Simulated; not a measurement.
Reactions of CH8B2SSi, SMILES `BS[SiH2]BC`.

Isolated molecules relaxed with PBE0-D4/def2-TZVP; ΔE leaves out vibrations. CCSD(T)/CBS adds triple-zeta CCSD(T) − MP2 to the extrapolated MP2 energy (def2 sets, frozen cores). This one scheme is used for every species. One conformer a species, not always the lowest.

**Question.** Order these by ΔE at CCSD(T)/CBS, lowest first. (An estimate is asked.)
A. `BS[SiH2]BC` + H₂O → `CBO` + `BS[SiH3]`
B. `BS[SiH2]BC` + `C[SiH2]N` → `CB[SiH2]N` + `BS[SiH2]C`
C. `BS[SiH2]BC` + HCl → `CBCl` + `BS[SiH3]`
D. `BS[SiH2]BC` + BH₃ → `BBC` + `BS[SiH3]`
E. `BS[SiH2]BC` + `[OH][AlH][OH]` → `B[O][AlH][OH]` + `CB[SiH2]S`
F. `BS[SiH2]BC` + `CCNC` → `BN(C)CC` + `CB[SiH2]S`
G. `BS[SiH2]BC` + `CB(N)N` → `BNB(C)N` + `CB[SiH2]S`

**Answer.** A (-158.4 kJ/mol), C (-117.4 kJ/mol), F (-63.2 kJ/mol), E (-47.7 kJ/mol), G (-39.3 kJ/mol), D (-10.7 kJ/mol), B (+6.8 kJ/mol).

Largest T1 diagnostic: 0.014, for `BS[SiH3]`.

Wall-clock times of runs on species here: PBE0-D4/def2-TZVP vibrational analysis (17 runs), 0.8 s to 17 min each. They ran on 2 to 4 threads of various AMD EPYC, Arm Neoverse and Intel Xeon processors (where recorded). Some shared hosts; development build.
